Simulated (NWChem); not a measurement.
Species: CH₆BF₂N; SMILES of its parts FB(F)C.N

```xyz
11

B      0.1636    -0.1042     0.0000
F      0.8713     0.2067     1.1491
F      0.8713     0.2067    -1.1491
C     -0.5566    -1.5306     0.0000
H      0.2134    -2.3190     0.0000
H     -1.1819    -1.6997    -0.8928
H     -1.1819    -1.6997     0.8928
N     -1.0296     1.0919     0.0000
H     -1.6191     1.0280    -0.8300
H     -0.5664     2.0027     0.0000
H     -1.6191     1.0280     0.8300
```
Atoms are numbered in this order, from 1.

All runs: NWChem. Pople sets run with spherical d functions. Structure relaxed at the PBE0/def2-SVP level. Ions are spin-unrestricted doublets at the neutral geometry; other ion states weren't tried.

For level CAM-B3LYP/6-31G*:

```yaml
vertical ionisation energy, ΔSCF (eV): 10.41
"−ε(HOMO) (eV)": 9.21
```

Q: Estimate the same quantities for level LDA (Slater exchange, VWN5)/6-31G*.

A: The vertical ionisation energy, ΔSCF (eV) is 9.85 and the −ε(HOMO) (eV) comes out as 6.17.
